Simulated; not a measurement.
Values are calculated unless marked as measured or tabulated.
Fm+, configuration [Rn] 5f12 7s1. Level of theory: Dirac Kohn-Sham, LDA (Slater exchange, Perdew-Wang correlation), spin-unpolarised, spherical densities, point nucleus; open shells fill j = l - 1/2 first (a radial shooting solver on a logarithmic mesh with Libxc functionals).

Spin-orbit splittings of the eigenvalues, e(l+1/2) - e(l-1/2), with zeta = 2 splitting/(2l+1) and mean radii in bohr:

shell	occ.	splitting (eV)	zeta (eV)	<r> j=l-1/2	<r> j=l+1/2
2p	6	5850	3900	0.03950	0.05090
3p	6	1377	918.3	0.1208	0.1412
3d	10	264.3	105.7	0.1211	0.1270
4p	6	374.2	249.5	0.2760	0.3150
4d	10	66.30	26.52	0.3086	0.3197
4f	14	18.42	5.262	0.3023	0.3076
5p	6	97.51	65.01	0.5836	0.6659
5d	10	14.37	5.747	0.7281	0.7564
5f	12	1.960	0.5600	1.101	1.148
6p	6	14.73	9.821	1.401	1.692
6d	0	0.6231	0.2492	2.876	3.086
7p	0	1.217	0.8113	4.294	5.021

Time and hardware: the calculation behind this took 0.19 s (wall time) on one thread (processor not recorded).
